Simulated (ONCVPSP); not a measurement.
How hard is this Am (Z = 95) ONCV potential?

```
Element                 : americium
Generator               : ONCVPSP 4.0.1
Type                    : optimised norm-conserving Vanderbilt (ONCV)
Functional              : PW91
Relativity              : scalar-relativistic
Frozen core             : [Xe] 4f14 5d10
Valence charge          : 17
Reference configuration : 5f7 6s2 6p6 7s2
Partial waves           : 6s+7s: rc 2.15 bohr, ncon 5, nbas 8, qcut 5.5 1/bohr, 2 projectors; 6p: rc 2.05 bohr, ncon 4, nbas 8, qcut 6 1/bohr, 2 projectors, debl 0.4 Ha; d scattering state at 0.04 Ha: rc 2.05 bohr, ncon 4, nbas 8, qcut 5.2 1/bohr, 3 projectors, debl 3.3 Ha; 5f: rc 1.10 bohr, ncon 3, nbas 6, qcut 9.4 1/bohr, 2 projectors, debl 3.8 Ha
Local potential         : polynomial inside 0.80 bohr (lpopt 2, dvloc0 0 Ha)
Core correction         : none
```

In the p channel the program set the typed energies aside and used -0.842, 0.250 Ha. In the d channel the program set the typed energies aside and used 0.050, 3.350, 6.650 Ha.

For each optimised wave give the share of its norm inside rc, the residual kinetic energy above qcut (Ha) and the cutoffs (Ha) for errors of 10, 1, 0.1 and 0.01 mHa per electron.

| wave | norm inside rc | residual KE | 10 mHa | 1 mHa | 0.1 mHa | 0.01 mHa |
| --- | --- | --- | --- | --- | --- | --- |
| 6s | 0.943 | 1.8e-04 | 10.5 | 13.3 | 20.2 | 36.5 |
| 7s | 0.055 | 5.9e-05 | 8.1 | 11.8 | 14.6 | 25.2 |
| 6p | 0.734 | 1.6e-05 | 9.8 | 13.4 | 16.1 | 22.0 |
| p projector 2 | 0.103 | 1.2e-05 | 8.0 | 12.8 | 15.8 | 18.6 |
| d projector 1 | 0.314 | 2.1e-05 | 3.9 | 5.7 | 11.5 | 17.8 |
| d projector 2 | 0.131 | 2.7e-04 | 7.8 | 11.9 | 43.1 | 73.5 |
| d projector 3 | 0.135 | 2.5e-02 | 20.6 | 81.2 | 94.2 | 115.9 |
| 5f | 0.423 | 1.4e-02 | 46.3 | 123.5 | 199.8 | not reached |
| f projector 2 | 0.068 | 1.3e-02 | 45.3 | 73.8 | 129.9 | 208.0 |

The occupied waves need 123 Ha and 200 Ha for 1 and 0.1 mHa. Note: ghosts flagged at negative energy: s at -310.0 eV, p at -97.3 eV; GHOST(+) flagged for d at 172.0 eV. A true bound ghost makes a file unfit for plane-wave use. 1 of 4 tests not solved or not reliable.

The ONCVPSP run behind this took 6.6 s (wall time) on one thread (processor not recorded).
